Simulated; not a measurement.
Consider the formal exchange of groups at the Si–Se bond: `C#C[Se][SiH3]` + `C=CC=S` → `C=C([SiH3])C=S` + `C#C[SeH]`.

Gas-phase electronic energies from the program, PBE0-D4/def2-TZVP geometries. CCSD(T)/CBS is the MP2 limit (def2-TZVPP, def2-QZVPP) plus CCSD(T) − MP2 in def2-TZVPP, frozen cores. DFT in def2-TZVPP. B3LYP here is the variant with VWN-RPA as its local correlation; programs differ in this. For Se outer-core shells are correlated without core-valence functions, which leaves a few kJ/mol of doubt a bond. Scalar relativity is left out up to krypton. One conformer a species, not always the lowest.

```csv
level,ΔE (kJ/mol)
PBE-D4,81.9
B3LYP-D4,80.4
ωB97X-V,76.8
B2PLYP,81.7
SCS-MP2/def2-QZVPP,80.5
HF/CBS(def2),86.9
MP2/CBS(def2),83.4
CCSD/CBS(def2),81.2
```

Task: What does CCSD(T)/CBS give? (Estimate.)

Result: Computed: +80.2 kJ/mol. The listed levels differ from it by 1.7, 0.2, -3.4, 1.5, 0.3, 6.7, 3.2, 1.0 kJ/mol.

Largest T1 diagnostic among the species: 0.016.

In def2-TZVPP, CCSD(T) changes the Hartree–Fock value by −10.7 kJ/mol (the triples alone add −1.0 kJ/mol) and MP2 changes it by −7.5 kJ/mol. The D4 term adds −3.5 kJ/mol with B3LYP and −1.9 kJ/mol with PBE0; it sums over pairs of atoms, weighted by their polarisabilities, and B3LYP, whose exchange is more repulsive, gets the larger term.

CCSD(T)/CBS has its own doubt, a few kJ/mol and more with outer-core shells, so smaller differences from it don't rank the levels.

Wall-clock times of runs on species here (5 to 11 atoms): PBE-D4/def2-TZVPP single point (4 runs), 1.5 to 3.2 s each on 2 to 4 threads; PBE0-D4/def2-TZVP vibrational analysis (3 runs), 39 s to 2.3 min each on 2 threads. They ran on various AMD EPYC and Arm Neoverse processors. The hosts were shared with other jobs. The program was a development build.
